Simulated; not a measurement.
Results of a calculation; reference values are marked as such.
Species: Es. Configuration: [Rn] 5f(up 5.875, down 5.125) 7s2 (fractional occupations, a model configuration).

Level of theory: scalar-relativistic Kohn-Sham, r2SCAN, spin-polarised, spherical densities, finite nucleus; meta-GGA in the generalised Kohn-Sham scheme; Fermi nuclear charge, rms radius 5.85 fm (estimated from 0.836 A^(1/3) + 0.57 fm) (a radial shooting solver on a logarithmic mesh with Libxc functionals).

Energy parts (Ry):
total: -67597.0796
kinetic: 82151.4992
electron-nucleus: -173572.8689
Hartree: 24904.7162
exchange-correlation: -1080.4260

Orbitals (lengths in bohr, moments of r in powers of bohr; <r^-3> diverges for s and p1/2; r(max) is where P^2 peaks):
| orbital | occ. | eigenvalue (Ry) | <r^-3> | r(max) | <r> |
|---|---|---|---|---|---|
| 1s down | 1 | -10226.33 | - | 0.007063 | 0.01220 |
| 1s up | 1 | -10226.33 | - | 0.007063 | 0.01220 |
| 2s down | 1 | -1970.856 | - | 0.04295 | 0.05114 |
| 2s up | 1 | -1970.856 | - | 0.04295 | 0.05114 |
| 2p up | 3 | -1591.380 | 65370 | 0.03756 | 0.04873 |
| 2p down | 3 | -1591.379 | 65370 | 0.03756 | 0.04873 |
| 3s up | 1 | -510.2334 | - | 0.1222 | 0.1321 |
| 3s down | 1 | -510.2226 | - | 0.1222 | 0.1321 |
| 3p up | 3 | -406.3558 | 16360 | 0.1268 | 0.1381 |
| 3p down | 3 | -406.3442 | 16360 | 0.1268 | 0.1381 |
| 3d up | 5 | -325.9637 | 1685 | 0.1042 | 0.1263 |
| 3d down | 5 | -325.9549 | 1685 | 0.1042 | 0.1263 |
| 4s up | 1 | -135.9974 | - | 0.2712 | 0.2840 |
| 4s down | 1 | -135.9925 | - | 0.2712 | 0.2840 |
| 4p up | 3 | -102.0748 | 4474 | 0.2933 | 0.3089 |
| 4p down | 3 | -102.0719 | 4473 | 0.2933 | 0.3089 |
| 4d up | 5 | -71.29190 | 426.6 | 0.2959 | 0.3195 |
| 4d down | 5 | -71.28815 | 426.6 | 0.2959 | 0.3195 |
| 4f up | 7 | -40.01352 | 97.88 | 0.2540 | 0.3101 |
| 4f down | 7 | -40.00480 | 97.87 | 0.2541 | 0.3101 |
| 5s up | 1 | -31.15603 | - | 0.5546 | 0.5800 |
| 5s down | 1 | -31.12709 | - | 0.5544 | 0.5798 |
| 5p up | 3 | -20.38585 | 1127 | 0.6194 | 0.6562 |
| 5p down | 3 | -20.34576 | 1129 | 0.6192 | 0.6559 |
| 5d up | 5 | -9.88780 | 90.61 | 0.6905 | 0.7586 |
| 5d down | 5 | -9.84047 | 90.75 | 0.6902 | 0.7584 |
| 6s up | 1 | -4.37973 | - | 1.167 | 1.282 |
| 6s down | 1 | -4.34424 | - | 1.168 | 1.284 |
| 6p up | 3 | -1.88269 | 167.2 | 1.419 | 1.628 |
| 6p down | 3 | -1.86058 | 165.5 | 1.421 | 1.633 |
| 5f up | 5.875 | -0.36159 | 10.54 | 0.8452 | 1.152 |
| 5f down | 5.125 | -0.31940 | 10.47 | 0.8455 | 1.161 |
| 7s up | 1 | -0.30181 | - | 3.316 | 3.943 |
| 7s down | 1 | -0.29943 | - | 3.331 | 3.963 |

The highest occupied level is 7s down at -4.074 eV. Summed over all electrons, <r^2> = 89.98 bohr^2, which gives a Langevin (diamagnetic) susceptibility term of -71.3 x 10^-6 cm^3/mol. Spin moment in Bohr magnetons: 0.75. The spin density at the nucleus is 0.94 e/bohr^3 (1s 0.02, 2s -0.31, 3s -5.70, 4s 7.36, 5s -20.87, 6s 17.53, 7s 2.90). The electron density at the nucleus is 1.255e+07 e/bohr^3 (large components only).

The run behind this took 0.35 s (wall time) on one thread (processor not recorded).
